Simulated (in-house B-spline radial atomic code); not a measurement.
Settings and results of a run for F4+. Computed with an all-electron radial atomic-structure program (B-spline basis): scalar-relativistic (X2C) LC-wPBE, spin-polarised, spherical fractional occupations, Fermi nucleus of rms radius 2.8976 fm.

Command:
```bash
python run_scf.py task.json out
```
Settings (nuclear radius in fm, mass in u):
```
Z                9
configuration    [He] 2s2 2p1
hamiltonian      x2c
method           lc_wpbe
spin_polarised   True
nucleus          fermi
rms_radius       2.8976
atomic_mass      18.9984
speed_of_light   137.035999084
```

Output (hartree, bohr):
```
 radial grid: 66 intervals, B-splines of order 8, outer radius 8.5106 bohr

 iter        energy (Eh)    residual
    1         -91.353860    2.89e-01
    2         -92.145596    2.80e-02
    3         -92.152180    1.26e-02
    4         -92.153513    5.62e-03
    5         -92.153851    6.03e-04
    6         -92.153855    3.50e-05
    7         -92.153855    2.18e-06
    8         -92.153855    7.80e-08

 total energy                       -92.15385
 kinetic                              92.3109
 electron-nucleus                   -201.9604
 Hartree                              25.0324
 exact exchange                       -0.9440
 exchange-correlation                 -6.5928

 orbital      occ     eigenvalue          <r>       <r^2>       <1/r>     <1/r^3>       r_max
 1s up      1.000       -28.8036     0.175844   0.0417136     8.65674           -      0.1142
 1s down    1.000       -28.7503     0.175496   0.0415303     8.66925           -      0.1141
 2s up      1.000        -4.5579     0.834936    0.820603     1.75305           -      0.6959
 2s down    1.000        -4.4268     0.843551    0.838381     1.73102           -      0.7004
 2p up      1.000        -3.6466     0.770416    0.727089     1.66464     13.7862      0.5955

 Slater integrals (Eh)
   F0(2s up,2s up)               1.083107
   F0(2s up,2s down)             1.077652
   F0(2s up,2p up)               1.123457
   G1(2s up,2p up)               0.671380
   F0(2s down,2s down)           1.072275
   F0(2s down,2p up)             1.117275
   F0(2p up,2p up)               1.184514
   F2(2p up,2p up)               0.558266
```

Run time, properties included: 0.31 s on 1 thread of Arm Neoverse N1, on a shared host.

Caution: exact exchange at fractional occupations of open shells leaves self-interaction of up to several eV.
